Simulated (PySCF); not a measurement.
Ga(Cl)2(OH)(NH3) (Cl2GaH4NO), SMILES N.[OH][Ga]([Cl])[Cl] (of its parts, which are bonded in the computed structure), neutral, multiplicity 1. Atoms are numbered in the order given.

```xyz
9

Ga    -0.1770    -0.1665     0.0000
Cl     0.0497     0.9761     1.8480
Cl     0.0497     0.9761    -1.8480
O     -1.2767    -1.5963     0.0000
H     -2.2192    -1.3906     0.0000
N      1.5396    -1.3239     0.0000
H      1.2387    -2.3025     0.0000
H      2.1061    -1.1478    -0.8328
H      2.1061    -1.1478     0.8328
```
Charge 0, spin multiplicity 1.

Coordinates come from a B3LYP-D3(BJ)/def2-SVP optimisation. The structure was generated by enumeration; whether it is a known compound was not checked. The values are those of a single conformer.

Computed with PBE0/def2-TZVP (PySCF).

ESP charges are fitted to the potential on shells at 1.4 to 2.0 van der Waals radii. Atomic charges (e):

```tsv
atom	Mulliken	ESP fit	meta-Löwdin
Ga1	0.63	0.64	0.79
Cl2	-0.34	-0.32	-0.36
Cl3	-0.34	-0.32	-0.36
O4	-0.60	-0.75	(withheld)
H5	0.32	0.41	(withheld)
N6	-0.56	-0.73	(withheld)
H7	0.31	0.39	0.28
H8	0.30	0.34	0.27
H9	0.30	0.34	0.27
```

Problem. Complete the blanks. (Estimate from the structure and the level; the computed values follow.)

Solution. 
- O4, meta-Löwdin: -0.75
- H5, meta-Löwdin: 0.34
- N6, meta-Löwdin: -0.48
